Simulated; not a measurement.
Reactions of C2H8OSi2 (`C=C[SiH2]O[SiH3]`).

Gas-phase electronic energies from the program, PBE0-D4/def2-TZVP geometries. CBS: MP2 limit from def2 TZ/QZ plus the TZ coupled-cluster correction, frozen cores. This one scheme is used for every species. DFT in def2-TZVPP. For Br, Ga outer-core shells are correlated without core-valence functions, which leaves a few kJ/mol of doubt a bond. Scalar relativity is left out up to krypton. Each species was taken in one conformer, which may not be the lowest.

```tsv
reaction	ωB97X-V (kJ/mol)	r2SCAN-D4 (kJ/mol)
`C=C[SiH2]O[SiH3]` + `C=CCO` → `C=CCO[SiH3]` + `C=C[SiH2]O`	22	22
`C=C[SiH2]O[SiH3]` + CH₃OH → `CO[SiH2]O[SiH3]` + `C=C`	-107	-106
`C=C[SiH2]O[SiH3]` + `[OH][Ga]([OH])[OH]` → `[OH][Ga]([OH])[O][SiH3]` + `C=C[SiH2]O`	6	6
`C=C[SiH2]O[SiH3]` + HBr → `[SiH3]O[SiH2]Br` + `C=C`	-98	-99
`C=C[SiH2]O[SiH3]` + `CC=N` → `C/C=N\[SiH3]` + `C=C[SiH2]O`	75	71
`C=C[SiH2]O[SiH3]` + `[BH2][AlH][CH3]` → `[BH2][AlH][CH2][SiH3]` + `C=C[SiH2]O`	94	92
`C=C[SiH2]O[SiH3]` + CH₃SH → `CS[SiH2]O[SiH3]` + `C=C`	-62	-66
`C=C[SiH2]O[SiH3]` → `C=C[SiH2]O` + `[SiH2]`	350	358
`C=C[SiH2]O[SiH3]` + `C=N` → `C=N[SiH2]O[SiH3]` + `C=C`	-46	-47
`C=C[SiH2]O[SiH3]` + NH₃ → `C=C[SiH2]N` + `O[SiH3]`	63	63
```

Task: Give the CCSD(T)/CBS values in the same order. (Best estimate.)

Result: The calculation gave: 23, -107, 7, -100, 77, 94, -65, 342, -45, 66 kJ/mol.

Largest T1 diagnostic: 0.014, for `[OH][Ga]([OH])[OH]`.

Wall-clock times of runs on species here (2 to 13 atoms): PBE0-D4/def2-TZVPP single point (23 runs), 0.25 to 6.5 s each on 2 to 4 threads; PBE0-D4/def2-TZVP vibrational analysis (21 runs), 0.9 s to 5.3 min each on 2 to 4 threads, plus one NVIDIA H100 GPU for one of the runs. They ran on various AMD EPYC, Arm Neoverse and Intel Xeon processors (where recorded). Some hosts and some GPUs were shared, and the program was a development build.
